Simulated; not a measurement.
Reactions of C₃H₁₀OSi (`OCCC[SiH3]`).

Calculated with an electronic-structure code (gas phase, PBE0-D4/def2-TZVP geometries, no zero-point term in ΔE). CCSD(T)/CBS adds triple-zeta CCSD(T) − MP2 to the extrapolated MP2 energy (def2 sets, frozen cores). This one scheme is used for every species. DFT in def2-TZVPP. B3LYP here is the variant with VWN-RPA as its local correlation; programs differ in this. For As outer-core shells are correlated without core-valence functions, which leaves a few kJ/mol of doubt a bond. Scalar relativity is left out up to krypton. One conformer a species, not always the lowest.

```tsv
reaction	B3LYP-D4 (kcal/mol)	CCSD/CBS(def2) (kcal/mol)	B2PLYP (kcal/mol)	ωB97X-V (kcal/mol)
`OCCC[SiH3]` + `COB(O)F` → `COB(F)O[SiH3]` + `CCCO`	-24.0	-24.3	-25.0	-23.3
`OCCC[SiH3]` + `OC#CCO` → `OC#CC[SiH3]` + `OCCCO`	-2.1	-2.6	-2.7	-2.3
`OCCC[SiH3]` + `[OH][Al]([F])[F]` → `[F][Al]([F])[O][SiH3]` + `CCCO`	-28.2	-28.8	-29.6	-27.5
`OCCC[SiH3]` + `[AsH3]` → `OCC[AsH2]` + `C[SiH3]`	-4.0	-4.2	-4.9	-3.5
`OCCC[SiH3]` + `C=CN[SiH2]Cl` → `C=CN([SiH3])[SiH2]Cl` + `CCCO`	-10.7	-11.2	-10.4	-10.4
`OCCC[SiH3]` + `[OH][Al]([OH])[OH]` → `[OH][Al]([OH])[O][SiH3]` + `CCCO`	-28.4	-28.8	-29.7	-27.7
`OCCC[SiH3]` + `ClC1O[SiH2]O1` → `[SiH3]C1O[SiH2]O1` + `OCCCCl`	7.6	7.1	7.6	8.0
`OCCC[SiH3]` + `B1O[SiH2]1` → `OC[SiH]1BO1` + `CC[SiH3]`	-4.5	-3.0	-4.4	-3.2
`OCCC[SiH3]` + `O[CH2][ZnH]` → `[SiH3]O[CH2][ZnH]` + `CCCO`	-25.4	-25.9	-26.8	-25.0
`OCCC[SiH3]` + `C[CH2][Al]([CH3])[F]` → `C[CH2][Al]([F])[SiH3]` + `CCCCO`	7.4	7.1	7.3	6.8
```

Give the CCSD(T)/CBS values in the same order. (Estimate.)

The calculation gave: -23.6, -2.4, -27.7, -4.3, -11.4, -27.8, 7.6, -3.2, -25.2, 7.3 kcal/mol.

Largest T1 diagnostic: 0.017, for `B1O[SiH2]1`.

Wall times of runs on species here (4 to 15 atoms): PBE0-D4/def2-TZVPP single point (27 runs), 0.35 to 6 s each on 2 to 4 threads, plus one NVIDIA H100 GPU for one of the runs; PBE0-D4/def2-TZVP vibrational analysis (20 runs), 4.7 s to 3.7 min each on 2 to 4 threads. They ran on various AMD EPYC, Arm Neoverse and Intel Xeon processors (where recorded). Some hosts and some GPUs were shared with other jobs. The program was a development build.
